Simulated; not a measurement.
`C[C](=O)[GaH2]` + `[NH2][Sn][OH]` → `C[O][Sn][NH2]` + `O=[CH][GaH2]`  (substitution at a C–C bond)

Computed with an electronic-structure code on PBE0-D4/def2-TZVP structures; ΔE is electronic, products minus reactants. CBS: MP2 limit from def2 TZ/QZ plus the TZ coupled-cluster correction, frozen cores. DFT in def2-TZVPP. HSE06 is defined as in plane-wave codes. Elements past krypton have def2 core potentials. For Ga, Sn outer-core shells are correlated without core-valence functions, which leaves a few kJ/mol of doubt a bond. Scalar relativity is left out up to krypton. One conformer a species, not always the lowest.

**Question.** Is it downhill or uphill in electronic energy at CCSD(T)/CBS, and by how much? (Best estimate.)

**Answer.** The calculation gave: Uphill: ΔE = +23.2 kcal/mol.

**Question.** What do these levels give: PBE-QIDH, HSE06, MP2/def2-SVP, SCS-MP2/def2-TZVPP, HF/def2-QZVPP, MP2/CBS(def2)? (Estimate.)

**Answer.** The program gave: PBE-QIDH 23.6, HSE06 23.3, MP2/def2-SVP 20.8, SCS-MP2/def2-TZVPP 22.0, HF/def2-QZVPP 20.2, MP2/CBS(def2) 24.8 kcal/mol.

Largest T1 diagnostic among the species: 0.017.

In def2-TZVPP, CCSD(T) changes the Hartree–Fock value by +2.0 kcal/mol (the triples alone add +0.3 kcal/mol) and MP2 changes it by +3.5 kcal/mol. Leaving LDA and LC-ωPBE aside and taking each functional with its dispersion term where it has one, the values, not all of them listed here, spread over 2.6 kcal/mol, from BLYP-D4 to r2SCAN-D4. LDA lies +1.7 kcal/mol from PBE without D4.

Wall times of runs on species here (6 to 9 atoms): BLYP-D4/def2-TZVPP single point (4 runs), 0.75 to 3.1 s each; CCSD(T)/def2-SVP single point (4 runs), 1.1 to 8.6 s each; MP2/def2-QZVPP single point (4 runs), 4.1 to 27 s each; PBE0-D4/def2-TZVP vibrational analysis (4 runs), 26 s to 2.9 min each. They ran on 2 to 4 threads of Arm Neoverse V1 or Arm Neoverse V2 (where recorded). Some hosts were shared, so the times are rough. The program was a development build.
